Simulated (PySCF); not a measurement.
Ionisation energy along the 36-electron series

Calculated with PySCF 2.14 and a two-component X2C-1e Hamiltonian (Gaussian nucleus, no Breit or QED terms), each ion in its own even-tempered basis scaled to its charge; GMP2 freezes [Ne] and drops the highest virtual spinors. Values in eV. NIST values: (m) measured, (s) semi-empirical, (t) theoretical.

| ion | configuration | GHF (screened spin-orbit) | GMP2 (screened spin-orbit) | NIST |
| --- | --- | --- | --- | --- |
| Db(69+) | [Kr] | 5253.1 | 5254.5 | 5260 ± 50 (t) |
| Bh(71+) | [Kr] | 5537.7 | 5539.1 | 5550 ± 60 (t) |

(1) Fill in the row of Sg(70+).

## Answers

(1) configuration: [Kr]; GHF (screened spin-orbit): 5396.0; GMP2 (screened spin-orbit): 5397.5; NIST: 5410 ± 60 (t).
